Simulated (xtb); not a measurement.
C5H13AlO, triplet, geometry from GFN2-xTB (such geometries of metal compounds can be far from the true shape) (a higher spin typed on purpose: for a closed-shell molecule this is an excited state). Base run: GFN2-xTB (xtb 6.7.1).

Input for xtb:
```
$ xtb mol.xyz --gfn 2 --chrg 0 --uhf 2 --json

# file mol.xyz
20

Al     0.75514463     0.19281173     1.26398557
C     -1.02656718    -0.28478633     2.43658849
H     -0.95638558    -1.36738803     2.46589890
H     -1.95237655     0.02441589     1.96536206
H     -0.92354537     0.13693308     3.42798529
C     -0.07994000     2.20347045     1.45896135
H      0.62461141     2.76590075     0.85476590
H     -0.03538247     2.51278945     2.49505334
H     -1.08286261     2.29369068     1.05789131
O      0.60861867    -0.36009541    -0.29904429
C      0.37426950    -0.77680375    -1.60864576
C      0.12575951     0.43350758    -2.50794583
C     -0.81366965    -1.73723137    -1.64909329
H      1.27192093    -1.30617866    -1.96488046
H     -0.76152008     0.96339275    -2.16834867
H     -0.01578771     0.11836922    -3.53882438
H      0.97475283     1.11122124    -2.45582948
H     -0.62460241    -2.58413830    -0.99350899
H     -1.70833104    -1.22437101    -1.30281581
H     -0.97543379    -2.09936565    -2.66139668
```

Variants of this job, named by their change:

```csv
change,ΔE vs base (kcal/mol),SCF cycles,dipole (D)
base,0.000,13,1.53
charge = 1; multiplicity = 4,310.2,18,-
charge = 0; multiplicity = 7,455.9,17,6.46
charge = 2; multiplicity = 3,654.4,15,-
charge = 1; multiplicity = 2,242.8,23,-
charge = 0; multiplicity = 5,208.2,23,4.06
charge = 0; multiplicity = 1,-36.06,14,1.24
charge = -1; multiplicity = 2,-144.7,13,-
```

All states are at the same geometry, so the differences are vertical. In GFN-xTB differences between charges lack an empirical shift and aren't ionisation energies, and spin states lack spin polarisation.
